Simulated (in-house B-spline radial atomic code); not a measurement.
Ionisation energies with and without relativity, with size and susceptibility from the Dirac run. Dirac energy differences include first-order Breit, QED and recoil terms. NIST's values go from ground level to ground level; the uncertainty of those that are theory runs from under 0.1 % in few-electron ions to several per cent in heavy many-electron ones. Computed with a radial B-spline atomic code at the basis-set limit: non-relativistic Hartree-Fock and Dirac-Hartree-Fock, averages of the configuration (point nuclei without relativity, finite nuclei with it).

For ions that NIST doesn't list, the configuration is carried over from the isoelectronic series.

| ion | configuration | configuration after | ionisation non-relativistic (eV) | ionisation Dirac Breit and QED (eV) | tabulated value (eV) | tabulated kind | radius at density 0.001 (bohr) | diamagnetic susceptibility (10⁻⁶ cm³/mol) |
| --- | --- | --- | --- | --- | --- | --- | --- | --- |
| O3+ | [He] 2s2 2p1 | [He] 2s2 | 77.20 | 77.19 | 77.4135 | measured | 2.325 | -2.6813 |
| S3+ | [Ne] 3s2 3p1 | [Ne] 3s2 | ? | ? | ? | semi-empirical | ? | ? |
| Se3+ | [Ar] 3d10 4s2 4p1 | [Ar] 3d10 4s2 | ? | ? | ? | measured | ? | ? |
| Te3+ | [Kr] 4d10 5s2 5p1 | [Kr] 4d10 5s2 | 35.81 | 36.04 | 37.4155 | measured | 3.648 | -26.229 |
| Po3+ | [Xe] 4f14 5d10 6s2 6p1 | [Xe] 4f14 5d10 6s2 | 33.46 | 34.32 | 36 | tabulated theory | 3.715 | -35.267 |
| Lv3+ | [Rn] 5f14 6d10 7s2 7p1 | [Rn] 5f14 6d10 7s2 | 30.57 | 32.95 | - | - | 3.794 | -47.912 |

Question: Fill in the row of S3+.

Answer: ionisation non-relativistic (eV): 46.47; ionisation Dirac Breit and QED (eV): 46.46; tabulated value (eV): 47.222; radius at density 0.001 (bohr): 3.116; diamagnetic susceptibility (10⁻⁶ cm³/mol): -8.3932.

Question: Fill in the row of Se3+.

Answer: ionisation non-relativistic (eV): 41.72; ionisation Dirac Breit and QED (eV): 41.81; tabulated value (eV): 42.947; radius at density 0.001 (bohr): 3.303; diamagnetic susceptibility (10⁻⁶ cm³/mol): -14.768.

Timing: 24 timed runs behind this needed 0.02 to 2.2 s of wall time each (median 0.23 s), on one thread (processor not recorded).
